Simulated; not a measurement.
## Group exchange: C2H6O2Sn + C3H8O → CH4O2Sn + C4H10O

Species: C2H6O2Sn `C[O][Sn][O]C`, singlet; C3H8O (1-propanol) `CCCO`, singlet; CH4O2Sn `C[O][Sn][OH]`, singlet; C4H10O (2-methyl-1-propanol) `CC(C)CO`, singlet. The partners trade CH3 for H: O–CH3 and C–H bonds give way to O–H and C–CH3.

Shapes, held fixed at every level: PBE0-D4/def2-TZVP. Flexible molecules stand in one conformer, not always the lowest. Programs: an electronic-structure code. Electronic energies: no zero-point or thermal term.

```
               level                    kind  ΔE (kJ/mol)  less CCSD(T)/def2-TZVPP core time (sum over the molecules)
   PBE-D4/def2-TZVPP                     GGA        -64.1                     +6.3                               28 s
r2SCAN-D4/def2-TZVPP                meta-GGA        -67.7                     +2.7                               47 s
  wB97M-V/def2-TZVPP  range-separated hybrid        -69.6                     +0.8                            1.8 min
   B2PLYP/def2-TZVPP           double hybrid        -62.9                     +7.5                               63 s
      MP2/def2-TZVPP     perturbation theory        -76.1                     -5.7                                  –
     CCSD/def2-TZVPP   coupled cluster or CI        -69.0                     +1.4                                  –
  CCSD(T)/def2-TZVPP   coupled cluster or CI        -70.4                      0.0                             30 min
```

The highest level, CCSD(T)/def2-TZVPP, gives ΔE = -70.4 kJ/mol; the levels span -76.1 to -62.9. The column of differences is taken from that level and isn't an error. No measured value is set beside it here. For atoms past krypton def2 sets carry core potentials with scalar relativity. Outer-core shells of Sn are correlated, in sets that cover them unevenly. Core time is wall time times threads, on shared x86 and Arm servers, and rough.

Time and hardware: 23 timed runs behind this (inputs of 8 to 15 atoms) took 2.5 s to 6.7 min of wall time each (median 6 s), on 2 to 4 threads of various AMD EPYC, Arm Neoverse and Intel Xeon processors (where recorded), plus one NVIDIA H100 GPU for one of the runs. For example: PBE-D4/def2-TZVPP single point (4 runs), 2.5 to 2.8 s each on 2 to 4 threads; CCSD(T)/def2-TZVPP single point (4 runs), 8.5 s to 6.7 min each on 2 to 4 threads, plus one NVIDIA H100 GPU for one of the runs. Each time covers all that its run computed. Some hosts and some GPUs were shared, and the program was a development build.
